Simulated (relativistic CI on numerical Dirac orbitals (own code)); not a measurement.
# Sensitivity of the levels of Rg18+ to α and to the nuclear radius

Calculated at this level of theory: Dirac-Coulomb-Breit CI, KLI orbitals optimised for each configuration, derivatives by finite differences, unscaled Slater integrals, QED left out (own radial code, finite nucleus).

Configuration list (outside the closed core [Rn]): 5f7.

With x = (α/α₀)² − 1 an excitation energy changes as ω = ω₀ + qx; K = 2q/ω₀ is the relative enhancement. Terms are leading LS components, so labels can repeat. The field-shift factor is F = δν/δ⟨r²⟩ for the transition from the lowest level.

Lowest level 5f7 6P°_7/2.

```csv
Level,ω₀ (cm⁻¹),q (cm⁻¹),K,F (GHz/fm²)
5f7 8S°_7/2,32625.1,25700,1.58,17.3
5f7 6D°_5/2,55440.1,29800,1.07,23.4
5f7 4H°_9/2,57304.4,26350,0.92,22.2
5f7 4H°_7/2,65073.5,42990,1.32,30.9
5f7 4K°_17/2,65076.3,27770,0.854,24.4
5f7 6P°_3/2,69969.6,40900,1.17,30.9
5f7 6I°_11/2,70113.1,31230,0.891,26.8
5f7 6I°_13/2,73741.5,30910,0.838,27.3
5f7 6F°_9/2,77270.8,32690,0.846,28.7
5f7 6I°_15/2,80234.2,38450,0.958,31.8
5f7 4D°_7/2,84410.6,53630,1.27,39.2
5f7 6D°_5/2,86956.4,39100,0.899,33.3
5f7 6G°_11/2,88807.1,32430,0.73,30.7
5f7 4H°_13/2,95960.3,31700,0.661,31.7
5f7 4D°_3/2,97509.6,41600,0.853,36.4
5f7 4G°_7/2,98366.0,38830,0.79,35.3
5f7 6D°_9/2,98481.3,65460,1.33,47
5f7 6I°_17/2,104572.6,69350,1.33,49.9
5f7 6P°_5/2,104967.5,68960,1.31,49.7
5f7 4D°_1/2,105897.9,43140,0.815,38.6
5f7 6I°_11/2,106730.2,68490,1.28,49.8
5f7 6D°_7/2,107653.6,70130,1.3,50.7
5f7 4G°_9/2,110356.2,36610,0.664,36.6
```

At this charge energies of transitions that change n are usually good to better than 1 %, and those within a shell (Δn = 0) to a few per cent. Terms inside the open d or f shell come out 10 to 20 % too wide with unscaled integrals.
